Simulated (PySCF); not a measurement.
A species of formula CH7BClNSi has this rotational fingerprint, computed with PBE0-D3(BJ)/def2-SVP geometry optimisation, gas phase (PySCF):

```
Rotational constants : A = 4324, B = 1746, C = 1395 MHz
Dipole components    : |μa| = 0.06 D, |μb| = 2.75 D, |μc| = 0.09 D
Inertial defect      : -44.06 u·Å²
κ                    : -0.76
```

Task: Which structure is it? (One computed conformer of each.)
A. `[NH2:1][B:2]([Cl:3])[CH2:4][SiH3:5]` with N1–B2–C4–Si5 -100°
B. `[NH2:1][BH:2][CH2:3][SiH2:4][Cl:5]` with N1–B2–C3–Si4 -83°, B2–C3–Si4–Cl5 -52°

Result: A. It is NB(Cl)C[SiH3], an asymmetric top, point group C1. The candidates at the same level (rigid rotor, commonest isotopes):

```tsv
SMILES	A (MHz)	B (MHz)	C (MHz)	μa (D)	μb (D)	μc (D)	Δ (u·Å²)	point group	rotor
NB(Cl)C[SiH3]	4324	1746	1395	0.06	2.75	0.09	-44.06	C1	asymmetric top
NBC[SiH2]Cl	4884	1655	1421	2.65	1.09	1.19	-53.06	C1	asymmetric top
```

`NBC[SiH2]Cl` has A 13 % too high. No structure here is proved a minimum.

Of two timed runs behind this (PBE0-D3(BJ)/def2-SVP geometry optimisation; inputs of 12 atoms), the shorter took 38 s of wall time and the longer 57 s, on one thread of Arm Neoverse V1. The hosts were shared with other jobs.
